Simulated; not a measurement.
A set of 12 reactions (isomerisation), with CCSD(T)/CBS values in kJ/mol:

| reaction | ΔE |
| --- | --- |
| `[SeH][SiH]1CO1` → `OC1[SiH2][Se]1` | 61.4 |
| `C1CCC2(CC1)CCCC2` → `C1CC[C@H]2CCCC[C@@H]2C1` | -29.2 |
| `C1CC[C@H]2CCCC[C@H]2C1` → `C1CC[C@H]2CCCC[C@@H]2C1` | -35.0 |
| `[SeH][SiH]1CO1` → `C1O[SiH2][Se]1` | -63.5 |
| `OC(Cl)[SiH2]S` → `C[Si](O)(S)Cl` | -369.8 |
| `CC(C)CC(C)O` → `CCCOCCC` | 54.5 |
| `FCC(F)(F)OCC(F)(F)F` → `FCC(F)(F)OC(F)(F)CF` | 30.3 |
| `FC1=NCC[SiH2]1` → `N=CC1(F)C[SiH2]1` | 144.3 |
| `CC(C)C=O` → `C/C=C\OC` | 85.2 |
| `FC1=NCC[SiH2]1` → `NC1(F)C=C[SiH2]1` | 74.6 |
| `F[SiH2]/C=C/[SiH3]` → `FC1([SiH3])C[SiH2]1` | 274.6 |
| `C1CC[C@H]2CCCC[C@H]2C1` → `CC1=CCC(C(C)C)CC1` | 43.1 |

Computed with an electronic-structure code on PBE0-D4/def2-TZVP structures; ΔE is electronic, products minus reactants. CCSD(T)/CBS is the MP2 limit (def2-TZVPP, def2-QZVPP) plus CCSD(T) − MP2 in def2-TZVPP, frozen cores. Double bonds are as drawn, so ΔE can hold a change between cis and trans. Functionals use def2-TZVPP. B3LYP here is the variant with VWN-RPA as its local correlation; programs differ in this. For Se outer-core shells are correlated without core-valence functions, which leaves a few kJ/mol of doubt a bond. Scalar relativity is left out up to krypton. Each species was taken in one conformer, which may not be the lowest.

Give the mean, mean absolute and largest difference (level minus CCSD(T)/CBS, kJ/mol) for: PBE0-D4, B3LYP-D4, ωB97M-V, PBE, r2SCAN, PBE0, B3LYP, HF/def2-TZVPP, MP2/def2-TZVPP, SCS-MP2/def2-TZVPP, CCSD(T)/def2-TZVPP, SCS-MP2/def2-QZVPP, MP2/CBS(def2), CCSD/CBS(def2). (Estimate.)

The program gave:
| level | mean | mean absolute | largest |
| --- | --- | --- | --- |
| PBE0-D4 | -1.4 | 6.9 | -31.1 |
| B3LYP-D4 | -2.1 | 5.7 | -14.4 |
| ωB97M-V | -0.5 | 3.1 | -15.9 |
| PBE | -3.2 | 11.8 | -37.9 |
| r2SCAN | -2.3 | 6.3 | -21.0 |
| PBE0 | -2.3 | 7.3 | -29.3 |
| B3LYP | -3.7 | 7.8 | -23.3 |
| HF/def2-TZVPP | -1.5 | 13.0 | 40.5 |
| MP2/def2-TZVPP | 1.6 | 3.7 | -9.5 |
| SCS-MP2/def2-TZVPP | 1.7 | 3.4 | 8.8 |
| CCSD(T)/def2-TZVPP | 1.2 | 1.8 | 5.2 |
| SCS-MP2/def2-QZVPP | 1.2 | 3.2 | 10.2 |
| MP2/CBS(def2) | 0.5 | 3.7 | -14.5 |
| CCSD/CBS(def2) | -0.1 | 2.0 | -5.5 |

The largest T1 diagnostic in the set is 0.013, for `N=CC1(F)C[SiH2]1` (customary mark 0.02).

CCSD(T)/CBS is a level of theory with its own doubt, and the functionals carry their triple-zeta basis error, so these figures describe this set and don't rank the functionals.

Wall-clock times of runs on species here (8 to 28 atoms): PBE0-D4/def2-TZVPP single point (20 runs), 0.9 to 14 s each on 2 to 4 threads, plus one NVIDIA H100 GPU for 8 of the runs; B97M-V/def2-TZVPP single point (16 runs), 2.5 to 14 s each on 2 to 4 threads, plus one NVIDIA H100 GPU for 7 of the runs; PBE0-D4/def2-TZVP relaxation (20 runs), 8 to 88 s each on 2 to 4 threads, plus one NVIDIA H100 GPU for 8 of the runs; PBE0-D4/def2-TZVP vibrational analysis (11 runs), 59 s to 4 min each on 4 threads, plus one NVIDIA H100 GPU for 2 of the runs. They ran on various AMD EPYC, Arm Neoverse and Intel Xeon processors (where recorded). Some hosts and some GPUs were shared, so the times are rough. The program was a development build.
